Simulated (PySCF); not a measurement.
Can point charges reproduce the dipole moment of WCp(NCS)(CO)3 (`[O+]#[C-]->[W+]1234(<-[C-]#[O+])(<-[C-]#[O+])([N]=C=S)<-[cH]5[cH]->1[cH]->2[cH-]->3[cH]->45`)?

Coordinates (PBE0-D3(BJ)/def2-SVP, Å) and charges (e) from the PBE0/pcSseg-1 (def2-TZVP on W) density (PySCF):

```csv
atom,x,y,z,Mulliken,ESP-fitted
W1,-0.256,0.014,-0.407,+0.2280,-0.5269
C2,-1.130,0.725,1.606,-0.0888,-0.0859
C3,0.244,1.116,1.635,-0.1258,-0.1263
C4,1.023,-0.069,1.647,-0.0353,-0.0705
C5,0.163,-1.193,1.602,-0.1227,-0.1383
C6,-1.179,-0.706,1.583,-0.0912,-0.1019
H7,-1.986,1.396,1.653,+0.1309,+0.1701
H8,0.624,2.135,1.675,+0.1275,+0.1846
H9,2.111,-0.106,1.618,+0.1420,+0.1809
H10,0.471,-2.237,1.612,+0.1272,+0.1935
H11,-2.080,-1.317,1.609,+0.1308,+0.1770
N12,1.691,0.003,-1.155,-0.5945,+0.1980
C13,2.716,-0.005,-1.758,+0.1535,-0.2385
S14,4.114,-0.018,-2.525,-0.1259,-0.1654
C15,-0.291,1.652,-1.585,+0.2859,+0.3401
O16,-0.305,2.615,-2.202,-0.2188,-0.2123
C17,-2.152,0.045,-1.082,+0.2370,+0.3326
O18,-3.226,0.061,-1.489,-0.2267,-0.2361
C19,-0.326,-1.579,-1.645,+0.2849,+0.3312
O20,-0.363,-2.520,-2.294,-0.2179,-0.2059
```

Form Σ q r in debye for every column and set it beside the full dipole.

The full density gives (-4.31, -0.07, 6.22) D, 7.57 D in size; dipole vectors point from the negative to the positive end.

| scheme | μx | μy | μz | size (D) | share of the full size (%) | angle to the full dipole (°) |
| --- | --- | --- | --- | --- | --- | --- |
| Mulliken | -4.54 | -0.05 | 5.34 | 7.01 | 93 | 6 |
| ESP-fitted | -4.35 | -0.07 | 6.27 | 7.64 | 101 | 0 |

Which set comes closest?

Length of the difference vector: ESP-fitted 0.07 D, Mulliken 0.92 D. Closest: ESP-fitted. 

With the origin at the mean of the coordinates, (-0.007, 0.001, 0.005) Å, which are the largest single terms, by size, of the Mulliken dipole along the direction of the full one?

N12 +5.48, S14 +2.68, C13 -2.21, O16 +1.76, O20 +1.74 D; all 20 atoms together +6.97 D. The single terms depend on the origin, their sum doesn't.

Give the size of the full dipole in other units.

7.57 D = 2.977 au = 1.576 e·Å = 25.24 × 10⁻³⁰ C·m.

Isolated species at its PBE0-D3(BJ)/def2-SVP geometry, gas phase. Atoms past krypton carry effective core potentials; spin–orbit coupling is left out.

Timing: the PBE0/pcSseg-1 W:def2-TZVP NMR shielding run behind this (20 atoms in its input) took 66 s of wall time on 2 threads of Intel Xeon 6975P-C, with a peak memory of 3 GiB. The host was shared, so the time is rough.
